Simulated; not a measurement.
Geometry optimisation, RKS B3LYP-D4/STO-3G.

The input (input.yaml):

```yaml
crystal:
  periodic: [false, false, false]
  atoms:
    - { symbol: B, position_ang: [-1.3066, -0.969, 0.7406] }
    - { symbol: C, position_ang: [0.0541, -0.1907, 0.7777] }
    - { symbol: C, position_ang: [1.0847, -1.0898, 1.394] }
    - { symbol: Si, position_ang: [0.6393, 0.3193, -0.9633] }
    - { symbol: C, position_ang: [-0.6598, 1.5107, -1.7028] }
    - { symbol: Cl, position_ang: [-0.7005, 3.0134, -0.7009] }
    - { symbol: H, position_ang: [-2.257, -0.458, 1.2962] }
    - { symbol: H, position_ang: [-1.4436, -1.914, 0.1166] }
    - { symbol: H, position_ang: [-0.038, 0.7499, 1.4333] }
    - { symbol: H, position_ang: [2.0926, -0.5558, 1.4828] }
    - { symbol: H, position_ang: [0.8134, -1.3649, 2.4653] }
    - { symbol: H, position_ang: [1.2714, -2.0141, 0.831] }
    - { symbol: H, position_ang: [1.8436, 0.9663, -0.9318] }
    - { symbol: H, position_ang: [0.6051, -0.877, -1.7934] }
    - { symbol: H, position_ang: [-1.6724, 1.0429, -1.6994] }
    - { symbol: H, position_ang: [-0.3491, 1.8081, -2.7018] }
basis:
  gaussian: { orbitals: STO-3G }
hamiltonian:
  xc: b3lyp
  dispersion: d4
relax:
  f_tol: 0.02
  max_steps: 50
```

Command:

```bash
$ dft run input.yaml --threads 1 --pin off --max-ram 2048MiB --backend cpu --events-out ev --progress --plain --runs-dir out
```

Question: Where does it end, and by what steps?

Answer: The run converged. Limits of this set-up: minimal basis. After 18 steps the energy has fallen by 0.580 eV; H7 moved furthest, 0.81 Å.

```json
{"step": "0", "energy less start (eV)": "0.0000", "largest force component (eV/Å)": "3.250", "accepted": "yes"}
{"step": "1", "energy less start (eV)": "-0.2811", "largest force component (eV/Å)": "1.913", "accepted": "yes"}
{"step": "2", "energy less start (eV)": "-0.4741", "largest force component (eV/Å)": "0.723", "accepted": "yes"}
{"step": "3", "energy less start (eV)": "-0.5049", "largest force component (eV/Å)": "0.309", "accepted": "yes"}
{"step": "4", "energy less start (eV)": "-0.5142", "largest force component (eV/Å)": "0.971", "accepted": "yes"}
{"step": "5", "energy less start (eV)": "-0.5385", "largest force component (eV/Å)": "0.409", "accepted": "yes"}
{"step": "6", "energy less start (eV)": "-0.5555", "largest force component (eV/Å)": "0.231", "accepted": "yes"}
{"step": "7", "energy less start (eV)": "-0.5709", "largest force component (eV/Å)": "0.118", "accepted": "yes"}
{"step": "8", "energy less start (eV)": "-0.5737", "largest force component (eV/Å)": "0.125", "accepted": "yes"}
{"step": "9", "energy less start (eV)": "-0.5749", "largest force component (eV/Å)": "0.053", "accepted": "yes"}
{"step": "10", "energy less start (eV)": "-0.5756", "largest force component (eV/Å)": "0.106", "accepted": "yes"}
{"step": "11", "energy less start (eV)": "-0.5769", "largest force component (eV/Å)": "0.074", "accepted": "yes"}
{"step": "12", "energy less start (eV)": "-0.5780", "largest force component (eV/Å)": "0.031", "accepted": "yes"}
{"step": "13", "energy less start (eV)": "-0.5788", "largest force component (eV/Å)": "0.053", "accepted": "yes"}
{"step": "14", "energy less start (eV)": "-0.5793", "largest force component (eV/Å)": "0.045", "accepted": "yes"}
{"step": "15", "energy less start (eV)": "-0.5800", "largest force component (eV/Å)": "0.026", "accepted": "yes"}
{"step": "16", "energy less start (eV)": "-0.5801", "largest force component (eV/Å)": "0.028", "accepted": "yes"}
{"step": "17", "energy less start (eV)": "-0.5794", "largest force component (eV/Å)": "0.124", "accepted": "no"}
{"step": "18", "energy less start (eV)": "-0.5801", "largest force component (eV/Å)": "0.013", "accepted": "yes"}
```

```xyz
16
Properties=species:S:1:pos:R:3
B -1.313 -1.020 0.650
C 0.017 -0.251 0.808
C 1.194 -1.026 1.481
Si 0.480 0.204 -0.989
C -0.641 1.592 -1.613
Cl -0.618 3.040 -0.452
H -2.319 -0.435 0.489
H -1.328 -2.193 0.597
H -0.123 0.727 1.299
H 2.130 -0.445 1.454
H 0.961 -1.235 2.537
H 1.373 -1.990 0.981
H 1.852 0.658 -1.018
H 0.330 -0.916 -1.892
H -1.697 1.284 -1.693
H -0.322 1.983 -2.594
```

Whether the end is a true minimum wasn't checked by a vibrational analysis.

Time of the run: 71 s on 1 thread of Intel(R) Xeon(R) Platinum 8488C (Sapphire Rapids), with other jobs on the host, peak memory 0.19 GiB.
